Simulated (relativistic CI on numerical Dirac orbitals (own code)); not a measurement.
## Sensitivity of the levels of Mc⁷⁵⁺ to α and to the nuclear radius

Computed by Dirac-Coulomb-Breit CI, separate exchange-only KLI orbitals for each configuration, derivatives by finite differences, unscaled Slater integrals, QED left out (own radial code, finite nucleus).

Configurations in the expansion (outside the closed core [Ar] 3d10 4s2): 4p6.4d4, 4p6.4d3.4f, 4p6.4d2.4f2, 4p5.4d5, 4p6.4d2.5s2. Levels of other configurations are missing.

With x = (α/α₀)² − 1 an excitation energy changes as ω = ω₀ + qx; K = 2q/ω₀ is the relative enhancement. Terms are leading LS components, so labels can repeat. The field-shift factor is F = δν/δ⟨r²⟩ for the transition from the lowest level.

Lowest level 4p6.4d4 3P_0.

| Level | ω₀ (cm⁻¹) | q (cm⁻¹) | K | F (GHz/fm²) |
| --- | --- | --- | --- | --- |
| 4p6.4d4 5D_1 | 1397819 | 1.532e+06 | 2.19 | 553 |
| 4p6.4d4 1G_4 | 1474641 | 1.525e+06 | 2.07 | 559 |
| 4p6.4d4 1D_2 | 1500057 | 1.534e+06 | 2.05 | 563 |
| 4p6.4d4 3F_3 | 1517113 | 1.532e+06 | 2.02 | 564 |
| 4p6.4d4 5D_2 | 2843293 | 3.063e+06 | 2.15 | 1110 |
| 4p6.4d4 5D_0 | 2849435 | 3.067e+06 | 2.15 | 1110 |
| 4p6.4d4 3H_4 | 2871655 | 3.062e+06 | 2.13 | 1110 |
| 4p6.4d4 5D_3 | 2882380 | 3.065e+06 | 2.13 | 1110 |
| 4p6.4d4 3H_5 | 2904541 | 3.056e+06 | 2.1 | 1110 |
| 4p6.4d4 1I_6 | 2925726 | 3.052e+06 | 2.09 | 1120 |
| 4p6.4d4 3D_1 | 2939074 | 3.068e+06 | 2.09 | 1120 |
| 4p6.4d4 3F_3 | 2949141 | 3.059e+06 | 2.07 | 1120 |
| 4p6.4d4 3G_4 | 2961867 | 3.059e+06 | 2.07 | 1120 |

At this charge energies of transitions that change n are usually good to better than 1 %, and those within a shell (Δn = 0) to a few per cent.
